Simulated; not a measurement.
Reactions of `[CH3][SnH]([F])[BH]Cl`.

Calculated with an electronic-structure code (gas phase, PBE0-D4/def2-TZVP geometries, no zero-point term in ΔE). CCSD(T)/CBS is the MP2 limit (def2-TZVPP, def2-QZVPP) plus CCSD(T) − MP2 in def2-TZVPP, frozen cores. This one scheme is used for every species. DFT in def2-TZVPP. B3LYP here is the variant with VWN-RPA as its local correlation; programs differ in this. def2 core potentials past Kr. For Br, Se, Sn outer-core shells are correlated without core-valence functions, which leaves a few kJ/mol of doubt a bond. Scalar relativity is left out up to krypton. One conformer a species, not always the lowest. Close contacts that the SMILES don't draw, and that count in the energies: O···B 1.66 Å in `BC(O)O`; O···B 1.70 Å in `BC(O)OBCl`.

```
                                                                     reaction  B3LYP-D4 (kJ/mol)  CCSD(T)/CBS(def2) (kJ/mol)
    `[CH3][SnH]([F])[BH]Cl` + `OC(F)(F)F` → `FC(F)(F)OBCl` + `[CH3][SnH2][F]`               -130                        -123
                   `[CH3][SnH]([F])[BH]Cl` + HBr → `ClBBr` + `[CH3][SnH2][F]`                -88                         -86
  `[CH3][SnH]([F])[BH]Cl` + `C=CC(C)C` → `CC(C)BCl` + `C=[CH][SnH]([CH3])[F]`                -23                         -26
            `[CH3][SnH]([F])[BH]Cl` + `N=C=O` → `O=C=NBCl` + `[CH3][SnH2][F]`               -124                        -112
`[CH3][SnH]([F])[BH]Cl` + `[CH3][SnH3]` → `ClB[CH2][SnH3]` + `[CH3][SnH2][F]`                -45                         -43
     `[CH3][SnH]([F])[BH]Cl` + `NC[SiH3]` → `[CH3][SnH]([F])[SiH3]` + `NCBCl`                -63                         -58
          `[CH3][SnH]([F])[BH]Cl` + `BC(O)O` → `[CH3][SnH2][F]` + `BC(O)OBCl`               -140                        -133
        `[CH3][SnH]([F])[BH]Cl` + `C=CBr` → `ClBBr` + `C=[CH][SnH]([CH3])[F]`               -122                        -131
              `[CH3][SnH]([F])[BH]Cl` + H₂Se → `[CH3][SnH]([F])[SeH]` + `BCl`                -97                         -97
                             `[CH3][SnH]([F])[BH]Cl` → `BCl` + `[CH3][Sn][F]`                -11                          13
```

Largest T1 diagnostic: 0.018, for `N=C=O`.

Wall times of runs on species here (2 to 15 atoms): PBE0-D4/def2-TZVPP single point (23 runs), 0.5 to 4.7 s each on 2 to 4 threads; CCSD(T)/def2-QZVPP single point (4 runs), 6.5 to 28 s each on 2 threads; PBE0-D4/def2-TZVP relaxation (23 runs), 2.5 to 63 s each on 2 to 4 threads, plus one NVIDIA H100 GPU for one of the runs; PBE0-D4/def2-TZVP vibrational analysis (21 runs), 3.1 s to 3.7 min each on 2 to 4 threads. They ran on various AMD EPYC, Arm Neoverse and Intel Xeon processors (where recorded). Some hosts and some GPUs were shared with other jobs. The program was a development build.
